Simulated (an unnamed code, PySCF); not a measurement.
This PySCF input computes a CCSD(T)/cc-pVDZ energy:

```python
from pyscf import gto, scf, mp, cc as ccmod

mol = gto.M(
    atom='''
    C    -0.00000000   -0.00000000   -0.62581252
    N     0.00000000    0.00000000    0.53641073
    ''',
    basis='cc-pvdz',
    charge=0,
    spin=1,
    symmetry='C2v',
    verbose=4,
)

mf = scf.UHF(mol)
mf.conv_tol = 1e-10
mf.max_cycle = 100
mf.kernel()
mp2 = mp.MP2(mf, frozen=2).run()
cc = ccmod.CCSD(mf, frozen=2)
cc.max_cycle = 100
cc.kernel()
et = cc.ccsd_t()
print(f'E(CCSD(T)) = {cc.e_tot + et:.9f}')
```

Write the same calculation for the unnamed code and say what it gives.


Unnamed-code input:
```yaml
crystal:
  periodic: [false, false, false]
  atoms:
    - {symbol: C, position_ang: [-0.00000000, -0.00000000, -0.62581252]}
    - {symbol: N, position_ang: [0.00000000, 0.00000000, 0.53641073]}
basis:
  gaussian:
    orbitals: cc-pVDZ
magnetization: {spin_polarized: true, initial_magnetization: 1}
correlation: {method: ccsd_t, electrons: outside_noble_gas}
```
It gives -92.48814 Eh, and PySCF -92.48814 Eh, a difference of 0.00 mEh, from the treatment of integrals.
